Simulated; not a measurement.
Exchange energies: the exact (Fock) value of the Kohn-Sham orbitals and density-functional approximations, as 100 (|E| - |E exact|)/|E exact|, negative where the magnitude is too small. Species: Tm40+ [Ar] 3d10 4s1; Fr [Rn] 7s1. All-electron calculation, non-relativistic Kohn-Sham, LDA (Slater exchange, Perdew-Wang correlation), spin-polarised, spherical densities, point nucleus. Program: a radial shooting solver on a logarithmic mesh with Libxc functionals. Every spin shell is full or empty, so the densities are truly spherical. Functionals are evaluated on that one density, not self-consistently.

| functional | Tm40+ | Fr |
|---|---|---|
| exact (hartree) | -204.912 | -394.238 |
| LDA | -5.30 | -3.70 |
| PBE | -0.61 | -0.37 |
| revPBE | -0.41 | -0.30 |
| RPBE | -0.35 | -0.27 |
| PW91 | -0.21 | +0.01 |
| PW86 | -0.38 | -0.45 |
| OPTX | +1.15 | +1.94 |
| APBE | +0.14 | +0.19 |
| TPSS | -0.46 | -0.48 |
| revTPSS | -1.08 | -0.93 |
| SCAN | +0.06 | +0.01 |
| MS2 | -0.76 | -0.70 |
| MVS | -0.10 | +0.03 |

Time and hardware: of two timed runs behind this, the shorter took 0.21 s of wall time and the longer 0.43 s, on one thread (processor not recorded).
